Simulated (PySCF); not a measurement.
H$_{4}$Al$_{2}$F$_{2}$, singlet, geometry from GFN2-xTB (such geometries of metal compounds can be far from the true shape).

The PySCF input:
```python
from pyscf import gto, scf, dft
from pyscf.prop import polarizability

mol = gto.M(
    atom='''
Al    1.401740   -0.005015   -0.012570
Al   -1.401740    0.005015    0.012570
F     0.004040    1.171536   -0.016914
H     2.065590    0.012566    1.363771
H     2.040658   -0.027258   -1.400593
F    -0.004040   -1.171536    0.016914
H    -2.040658    0.027258    1.400593
H    -2.065590   -0.012566   -1.363771
''',
    basis='6-31g*',
    charge=0,
    spin=0,
    verbose=4,
)

mf = dft.RKS(mol)
mf.xc = 'pbe0'
mf.kernel()
alpha = mf.Polarizability().polarizability()[2, 2]
print('alpha_zz =', alpha)
```

### Question
Predict the HOMO-LUMO gap from PBE0/6-31G*, polarisability (PySCF).

### Answer
8.17 eV

### Question
What is the computed HOMO energy (PBE0/6-31G*, polarisability)?

### Answer
-8.59 eV

### Question
Predict the total energy from PBE0/6-31G*, polarisability.

### Answer
-686.6566 Eh

### Question
What polarisability along z does PBE0/6-31G*, polarisability give?

### Answer
43.1 bohr³

### Question
What number of basis functions does PBE0/6-31G*, polarisability give?

### Answer
72

### Question
Roughly what does it cost on one core?

### Answer
about 25 core-seconds (a rough figure).
